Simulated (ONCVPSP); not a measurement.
Pa: one change to an ONCV potential, before and after

* Element: Pa
* Generator: ONCVPSP 4.0.1
* Type: optimised norm-conserving Vanderbilt (ONCV)
* Functional: LDA (Perdew-Wang 92)
* Relativity: scalar-relativistic
* Frozen core: [Xe] 4f14 5d10
* Valence charge: 13
* Reference configuration: 5f2 6s2 6p6 6d2 7s1
* Partial waves: 6s+7s: rc 2.10 bohr, ncon 4, nbas 9, qcut 4.9 1/bohr, 2 projectors; 6p: rc 2.05 bohr, ncon 3, nbas 7, qcut 3.2 1/bohr, 2 projectors, debl 0.8 Ha; 6d: rc 4.00 bohr, ncon 4, nbas 9, qcut 4.5 1/bohr, 2 projectors, debl 3.5 Ha; 5f: rc 1.70 bohr, ncon 5, nbas 10, qcut 10.3 1/bohr, local
* Local potential: the f channel
* Core correction: Teter function, fcfact 2.5, rcfact 1.65

All-electron outer shells of the reference configuration (LDA (PZ), scalar-relativistic, ld1.x):

```tsv
shell	level (eV)	outermost node (bohr)	outermost maximum (bohr)
5d	-92.35	0.43	0.82
6s	-45.08	0.80	1.39
6p	-21.77	0.91	1.65
7s	-4.03	1.80	3.58
6d	-2.07	1.10	2.53
5f	-1.74	0.45	1.11
```

Change: p: qcut 4.2.

Cutoffs: the cutoffs (Ha) at which the residual kinetic energy of the hardest occupied pseudo-wave falls to 1 and 0.1 mHa per electron; they do not see the model core or the augmentation charge, which bear on the density cutoff. Errors are all-electron minus pseudo energies relative to the spin-unpolarised reference configuration.

How do hardness, ghosts and transferability respond?

The potential gets neither clearly harder nor softer (41 Ha and 51 Ha → 41 Ha and 46 Ha); both files keep a bound ghost (p, s); the errors of the 4 common tests hardly move; the range in which the p phases agree widens (upper end -0.5 → at the end of the scan).

```tsv
quantity	base	changed
cutoff, loose	41 Ha	41 Ha
cutoff, tight	51 Ha	46 Ha
loose cutoff by channel	s 10 Ha, p 24 Ha, d 4.6 Ha, f 41 Ha	s 10 Ha, p 9.3 Ha, d 4.6 Ha, f 41 Ha
bound ghosts	s, p	s, p
GHOST(+) flags under 300 eV	d at 93.6 eV	d at 93.6 eV
error for 5f2 6s2 6p6 6d1 7s2, meV [ΔE -1.89 eV]	-3.3	-3.3
error for 5f2 6s2 6p6 6d1 7s1, meV [ΔE 4.91 eV]	-4.7	-4.7
error for 5f2 6s2 6p6 6d1 7s0, meV [ΔE 17.02 eV]	-9.0	-8.7
error for 5f2 6s2 6p6 6d1 7s0 7p2, meV [ΔE 4.69 eV]	-6.6	-5.9
s: phases at 2.13 bohr within 0.05 rad from the reference energy up to (Ha; the scan ends near 5)	to the end of the scan	to the end of the scan
p: phases at 2.08 bohr within 0.05 rad from the reference energy up to (Ha; the scan ends near 5)	-0.5	to the end of the scan
d: phases at 4.06 bohr within 0.05 rad from the reference energy up to (Ha; the scan ends near 5)	0.4	0.4
f: phases at 1.73 bohr within 0.05 rad from the reference energy up to (Ha; the scan ends near 5)	2.3	2.3
rms error of d²Exc/dni dnj with the model core, mHa	1.73	1.67
```

 A true bound ghost makes a file unfit for plane-wave use even where its test errors are small: the radial tests pick states by their node count and pass the ghost by.

Of two timed runs behind this, the shorter needed 6.3 s of wall time and the longer 6.4 s, on one thread (processor not recorded).
